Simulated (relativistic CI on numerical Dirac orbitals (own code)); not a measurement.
**Pa XLVI: q coefficients and field-shift factors**

Computed by Dirac-Coulomb-Breit CI, orbitals from a KLI potential per configuration, derivatives by finite differences, unscaled Slater integrals, QED left out (own radial code, finite nucleus).

Configuration list (outside the closed core [Ar] 3d10): 4s²4p⁶4d¹⁰, 4s²4p⁶4d⁹4f, 4s²4p⁵4d¹⁰4f, 4s4p⁶4d¹⁰4f, 4s²4p⁶4d⁹5s, 4s²4p⁶4d⁹5p. Double excitations out of closed p, d and f shells are left out; levels of such configurations are missing from the list, as are those of other unlisted configurations, and high levels can miss mixing partners.

With x = (α/α₀)² − 1 an excitation energy changes as ω = ω₀ + qx; K = 2q/ω₀ is the relative enhancement. Terms are leading LS components, so labels can repeat. The field-shift factor is F = δν/δ⟨r²⟩ for the transition from the lowest level.

Lowest level 4s²4p⁶4d¹⁰ ¹S0.

| Level | ω₀ (cm⁻¹) | q (cm⁻¹) | K | F (GHz/fm²) |
| --- | --- | --- | --- | --- |
| 4s²4p⁶4d⁹4f ³P°0 | 2206362 | 12440 | 0.0113 | 80.1 |
| 4s²4p⁶4d⁹4f ³P°1 | 2241109 | 21860 | 0.0195 | 81.4 |
| 4s²4p⁶4d⁹4f ³H°5 | 2283983 | 9555 | 0.00837 | 81.4 |
| 4s²4p⁶4d⁹4f ³D°2 | 2291790 | 17560 | 0.0153 | 81.7 |
| 4s²4p⁶4d⁹4f ³F°3 | 2322647 | 14040 | 0.0121 | 81.6 |
| 4s²4p⁶4d⁹4f ³G°4 | 2329943 | 11750 | 0.0101 | 82.1 |
| 4s²4p⁶4d⁹4f ³H°6 | 2378916 | 118500 | 0.0996 | 91.4 |
| 4s²4p⁶4d⁹4f ¹D°2 | 2390461 | 120300 | 0.101 | 91.3 |
| 4s²4p⁶4d⁹4f ³F°4 | 2434426 | 120900 | 0.0994 | 91.6 |
| 4s²4p⁶4d⁹4f ³G°5 | 2453837 | 120000 | 0.0978 | 92.8 |
| 4s²4p⁶4d⁹4f ³D°3 | 2462402 | 120200 | 0.0976 | 92.9 |
| 4s²4p⁶4d⁹4f ³D°1 | 2521724 | 211700 | 0.168 | 98.2 |
| 4s²4p⁶4d⁹4f ³H°4 | 2683387 | 425600 | 0.317 | 112 |

At this charge energies of transitions that change n are usually good to better than 1 %, and those within a shell (Δn = 0) to a few per cent.
